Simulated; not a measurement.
Start from `[NH2][W](=[O])([F])=[S]` and change one atom or group to get `[CH3][W]([NH2])(=[O])=[S]`.

PBE0-D4/def2-TZVP geometries, multiplicity 1. Each molecule was computed in one conformer, which needn't be the lowest.

Elements past krypton have def2 core potentials.

| property | `[NH2][W](=[O])([F])=[S]` |
| --- | --- |
| HOMO energy (PBE0/def2-TZVPP) / eV | -7.76 |
| LUMO energy (PBE/def2-TZVPP) / eV | -3.12 |
| zero-point energy (PBE0-D4/def2-TZVP) / kJ/mol | 86.9 |
| HOMO–LUMO gap (PBE/def2-TZVPP) / eV | 3.39 |
| HOMO energy (ωB97M-V/def2-TZVPP) / eV | -9.87 |
| HOMO–LUMO gap (PBE0/def2-TZVPP) / eV | 5.35 |

(1) Give the same properties after the change, and the shifts. (An estimate is asked.)

## Answers

(1) The program gave:
```csv
property,`[CH3][W]([NH2])(=[O])=[S]`,shift
HOMO energy (PBE0/def2-TZVPP) / eV,-7.39,0.37
LUMO energy (PBE/def2-TZVPP) / eV,-2.83,0.29
zero-point energy (PBE0-D4/def2-TZVP) / kJ/mol,174.4,87.5
HOMO–LUMO gap (PBE/def2-TZVPP) / eV,3.34,-0.05
HOMO energy (ωB97M-V/def2-TZVPP) / eV,-9.52,0.35
HOMO–LUMO gap (PBE0/def2-TZVPP) / eV,5.31,-0.04
```

The zero-point energy changes by 87.5 kJ/mol with +9 modes.

Wall-clock times of runs on species here (7 to 10 atoms): PBE0-D4/def2-TZVPP single point (2 runs), 3 to 3.4 s each; PBE0-D4/def2-TZVP vibrational analysis (2 runs), 2.1 to 2.4 min each. They ran on 2 to 4 threads of Arm Neoverse V2 (where recorded). Some hosts were shared, and the program was a development build.
